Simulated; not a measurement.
Results of a calculation; reference values are marked as such.
Ra II, configuration [Rn] 7s1.

Code: a radial shooting solver on a logarithmic mesh with Libxc functionals. Model: scalar-relativistic Kohn-Sham, LDA (Slater exchange, Perdew-Wang correlation), spin-unpolarised, spherical densities, finite nucleus; Fermi nuclear charge, rms radius 5.7211 fm.

Energy parts (eV):
| part | energy |
|---|---|
| total | -678924.27 |
| kinetic | 783803.04 |
| electron-nucleus | -1706513.89 |
| Hartree | 255305.64 |
| exchange-correlation | -11519.06 |

Orbitals (lengths in bohr, moments of r in powers of bohr; r(90%) holds 90 % of the orbital's charge):
orbital  occ.  eigenvalue (eV)  r(90%)
1s          2        -104047.5  0.0269
2s          2        -19130.16  0.0955
2p          6        -16135.93  0.0922
3s          2        -4749.612   0.232
3p          6        -3908.025   0.241
3d         10        -3123.836   0.226
4s          2        -1168.682   0.493
4p          6        -893.1019   0.533
4d         10        -597.9220   0.570
4f         14        -278.6484   0.606
5s          2        -248.0675    1.03
5p          6        -165.4257    1.18
5d         10         -75.0606    1.46
6s          2         -40.8848    2.38
6p          6         -22.3808    3.02
7s          1          -7.9498    6.09

The highest occupied level is 7s at -7.950 eV. Summed over all electrons, <r^2> = 78.74 bohr^2, which gives a Langevin (diamagnetic) susceptibility term of -62.4 x 10^-6 cm^3/mol. The density falls to 0.001 e/bohr^3 at r = 4.77 bohr. The electron density at the nucleus is 4.827e+06 e/bohr^3 (large components only). For comparison, the ionisation energy in NIST's Atomic Spectra Database is 10.147 eV (measured). In exact Kohn-Sham theory the highest level is minus the ionisation energy, but local and semilocal functionals leave it too shallow, through self-interaction and a potential that decays too fast; potentials with the right tail come closer.

Beside tabulated values, note that spin-unpolarised runs miss the spin-polarisation part of the exchange energy of open shells, and scalar-relativistic runs lack spin-orbit coupling.

Cost: the calculation behind this took 0.2 s (wall time) on one thread (processor not recorded).
